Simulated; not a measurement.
C$_{4}$H$_{9}$GaO$_{2}$, closed shell: a relaxation.

in.yaml

```yaml
crystal:
  periodic: [false, false, false]
  atoms:
    - {symbol: Ga, position_ang: [-0.325074, -0.020274, -0.179817]}
    - {symbol: C, position_ang: [1.330263, -0.863641, 0.442612]}
    - {symbol: C, position_ang: [-0.284385, 0.424338, -2.119790]}
    - {symbol: C, position_ang: [-1.912270, -0.533416, 0.906438]}
    - {symbol: O, position_ang: [0.220496, 1.935519, 0.732876]}
    - {symbol: C, position_ang: [1.235960, 1.564411, 1.156168]}
    - {symbol: O, position_ang: [2.303049, 1.430885, 1.681738]}
    - {symbol: H, position_ang: [2.313301, -0.542394, 0.021452]}
    - {symbol: H, position_ang: [1.032189, -1.822119, -0.017631]}
    - {symbol: H, position_ang: [1.504067, -1.016178, 1.534690]}
    - {symbol: H, position_ang: [-1.032073, 1.146251, -2.445878]}
    - {symbol: H, position_ang: [0.704515, 0.796206, -2.390858]}
    - {symbol: H, position_ang: [-0.451077, -0.497937, -2.688024]}
    - {symbol: H, position_ang: [-2.232485, -1.535442, 0.598005]}
    - {symbol: H, position_ang: [-1.633314, -0.593079, 1.959381]}
    - {symbol: H, position_ang: [-2.773262, 0.126968, 0.808639]}
basis:
  gaussian: {orbitals: def2-TZVP}
hamiltonian: {xc: pbe0, dispersion: d4}
relax: {f_tol: 0.005, max_steps: 200}
```

Launched with

```bash
dft run in.yaml --threads 4 --pin off --events-out ev --progress --plain --max-ram 66560MiB --backend cuda --devices 0, --max-vram 37GiB
```

The run's output:

```
Functional definition: PBE0
  name "PBE0"
  cite "Adamo & Barone, J. Chem. Phys. 110, 6158 (1999) doi:10.1063/1.478522"
  cite "Perdew, Burke & Ernzerhof, Phys. Rev. Lett. 77, 3865 (1996) doi:10.1103/PhysRevLett.77.3865"
  parent pbe
  parameter a = 0.25
  parameter kappa = 0.804
  parameter beta = 0.06672455060314922
  exchange = (1 - a)*pbe_x(kappa = kappa, mu = beta*pi^2/3) + a*exact_x
  correlation = pbe_c(beta = beta)
1831 factors; their error is unknown
mean field evaluation 1: about -60736.0352 eV, gradient 9.5e1 eV
mean field evaluation 2: about -60726.4772 eV, gradient 1.2e2 eV
mean field evaluation 4: about -60753.8895 eV, gradient 9.6e0 eV
mean field evaluation 8: about -60754.0537 eV, gradient 1.4e-1 eV
mean field evaluation 16: about -60754.2448 eV, gradient 3.5e-4 eV
mean field -60754.24484450 eV, -2232.6773173293 hartree, gradient 3.3e-5 eV, S^2 0.000000; 0 other end points of the search recorded, 0 dependent functions left out
the calculation of the forces begins
reference -60754.24488048 eV, -2232.6773186514 hartree; 40, 40 occupied and 248, 248 virtual orbitals, 1831 factors
relax step   1: F+E_penalty+E_count = -60754.56837461 eV  Δ(F+E_penalty+E_count) = +0.000e0 eV  max|allowed force component| = 4.980e0 eV/Å  Δτ_max = 0.0000 Å  (30 SCF iters, accepted)
relax step   2: F+E_penalty+E_count = -60754.91194315 eV  Δ(F+E_penalty+E_count) = -3.436e-1 eV  max|allowed force component| = 1.324e0 eV/Å  Δτ_max = 0.1960 Å  (33 SCF iters, accepted)
relax step   3: F+E_penalty+E_count = -60755.05102650 eV  Δ(F+E_penalty+E_count) = -1.391e-1 eV  max|allowed force component| = 1.671e0 eV/Å  Δτ_max = 0.1941 Å  (33 SCF iters, accepted)
relax step   4: F+E_penalty+E_count = -60755.14972208 eV  Δ(F+E_penalty+E_count) = -9.870e-2 eV  max|allowed force component| = 1.517e0 eV/Å  Δτ_max = 0.1951 Å  (32 SCF iters, accepted)
relax step   5: F+E_penalty+E_count = -60755.19398321 eV  Δ(F+E_penalty+E_count) = -4.426e-2 eV  max|allowed force component| = 9.369e-1 eV/Å  Δτ_max = 0.1942 Å  (33 SCF iters, accepted)
relax step   6: F+E_penalty+E_count = -60755.20324372 eV  Δ(F+E_penalty+E_count) = -9.261e-3 eV  max|allowed force component| = 7.065e-1 eV/Å  Δτ_max = 0.0584 Å  (32 SCF iters, accepted)
relax step   7: F+E_penalty+E_count = -60755.21120776 eV  Δ(F+E_penalty+E_count) = -7.964e-3 eV  max|allowed force component| = 1.039e-1 eV/Å  Δτ_max = 0.0395 Å  (32 SCF iters, accepted)
relax step   8: F+E_penalty+E_count = -60755.21168752 eV  Δ(F+E_penalty+E_count) = -4.798e-4 eV  max|allowed force component| = 1.242e-1 eV/Å  Δτ_max = 0.0624 Å  (32 SCF iters, accepted)
relax step   9: F+E_penalty+E_count = -60755.21205980 eV  Δ(F+E_penalty+E_count) = -3.723e-4 eV  max|allowed force component| = 1.443e-2 eV/Å  Δτ_max = 0.0106 Å  (33 SCF iters, accepted)
relax step  10: F+E_penalty+E_count = -60755.21214228 eV  Δ(F+E_penalty+E_count) = -8.248e-5 eV  max|allowed force component| = 1.332e-2 eV/Å  Δτ_max = 0.0173 Å  (32 SCF iters, accepted)
relax step  11: F+E_penalty+E_count = -60755.21216021 eV  Δ(F+E_penalty+E_count) = -1.793e-5 eV  max|allowed force component| = 4.001e-2 eV/Å  Δτ_max = 0.0495 Å  (32 SCF iters, accepted)
relax step  12: F+E_penalty+E_count = -60755.21228557 eV  Δ(F+E_penalty+E_count) = -1.254e-4 eV  max|allowed force component| = 1.525e-2 eV/Å  Δτ_max = 0.0122 Å  (33 SCF iters, accepted)
relax step  13: F+E_penalty+E_count = -60755.21231034 eV  Δ(F+E_penalty+E_count) = -2.477e-5 eV  max|allowed force component| = 1.002e-2 eV/Å  Δτ_max = 0.0081 Å  (33 SCF iters, accepted)
relax step  14: F+E_penalty+E_count = -60755.21234287 eV  Δ(F+E_penalty+E_count) = -3.253e-5 eV  max|allowed force component| = 4.673e-3 eV/Å  Δτ_max = 0.0144 Å  (32 SCF iters, accepted)
relax step  15: F+E_penalty+E_count = -60755.21235951 eV  Δ(F+E_penalty+E_count) = -1.664e-5 eV  max|allowed force component| = 5.786e-3 eV/Å  Δτ_max = 0.0146 Å  (32 SCF iters, accepted)
relax step  16: F+E_penalty+E_count = -60755.21236678 eV  Δ(F+E_penalty+E_count) = -7.268e-6 eV  max|allowed force component| = 5.731e-3 eV/Å  Δτ_max = 0.0081 Å  (33 SCF iters, accepted)
relax step  17: F+E_penalty+E_count = -60755.21237120 eV  Δ(F+E_penalty+E_count) = -4.419e-6 eV  max|allowed force component| = 3.087e-3 eV/Å  Δτ_max = 0.0050 Å  (34 SCF iters, accepted)
Total energy: -60755.21240848 eV, -2232.7128746495 hartree
Atom 0 at    -0.309123    -0.377788    -0.285341 Å, force     0.000120    -0.000628    -0.000383 eV/Å
Atom 1 at     1.387386    -1.162362     0.378000 Å, force    -0.000324     0.000572     0.000081 eV/Å
Atom 2 at    -0.391030     0.363556    -2.115133 Å, force    -0.000042     0.000285    -0.003087 eV/Å
Atom 3 at    -1.954150    -0.555368     0.794825 Å, force    -0.002163    -0.000848     0.001438 eV/Å
Atom 4 at     0.399028     1.931304     0.824444 Å, force    -0.000643    -0.000178    -0.000401 eV/Å
Atom 5 at     1.406031     2.023625     1.394693 Å, force     0.000995     0.000451     0.000664 eV/Å
Atom 6 at     2.403538     2.124904     1.962666 Å, force    -0.000307    -0.000283    -0.000246 eV/Å
Atom 7 at     2.269398    -0.670694    -0.040376 Å, force     0.000112    -0.000067     0.000224 eV/Å
Atom 8 at     1.438667    -2.213044     0.073498 Å, force    -0.000132    -0.000097    -0.000074 eV/Å
Atom 9 at     1.458815    -1.147563     1.468594 Å, force     0.000359    -0.000040     0.000037 eV/Å
Atom 10 at    -1.111115     1.182076    -2.182744 Å, force     0.001768    -0.002016    -0.000013 eV/Å
Atom 11 at     0.581710     0.723243    -2.457107 Å, force    -0.002932    -0.000952     0.000919 eV/Å
Atom 12 at    -0.717302    -0.413259    -2.814526 Å, force     0.000935     0.002754     0.002519 eV/Å
Atom 13 at    -2.497842    -1.457302     0.494976 Å, force     0.001575     0.002710     0.000745 eV/Å
Atom 14 at    -1.738305    -0.643536     1.861664 Å, force    -0.000701     0.000244    -0.002762 eV/Å
Atom 15 at    -2.625807     0.292305     0.641867 Å, force     0.001382    -0.001905     0.000340 eV/Å
Dipole moment:     0.053505     0.115787     0.065346 e Å

[the SCF lines of later steps are left out]
```

Time: 66 s of wall clock on 4 CPU threads of an AMD EPYC 7R13 and a share of one NVIDIA H100; the host was shared. Peak host memory: 0.95 GiB.
